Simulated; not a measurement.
The numbers below are computed, except where a source is named.
Species: Er+. Configuration: [Kr] 4d10 4f12 5s2 5p5 6s1 5d1 (not the ground configuration). Code: a radial shooting solver on a logarithmic mesh with Libxc functionals. Model: scalar-relativistic Kohn-Sham, r2SCAN, spin-polarised, spherical densities, finite nucleus; open shells are filled with parallel spins first (spin-orbit coupling, left out, can overturn this in heavy ions); meta-GGA in the generalised Kohn-Sham scheme; Fermi nuclear charge, rms radius 5.2516 fm.

X-ray form factor f0, the Fourier transform of the density (f0(0) = 67):

sin(theta)/lambda (1/angstrom)  f0 (electrons)
0.05                                    66.034
0.1                                     63.566
0.15                                    60.377
0.2                                     56.962
0.25                                    53.527
0.3                                     50.177
0.4                                     44.037
0.5                                     38.821
0.6                                     34.429
0.8                                     27.497
1                                       22.548
1.25                                    18.555
1.5                                     16.068
2                                       12.573

Cost: the run behind this took 0.37 s of wall time on one thread (processor not recorded).
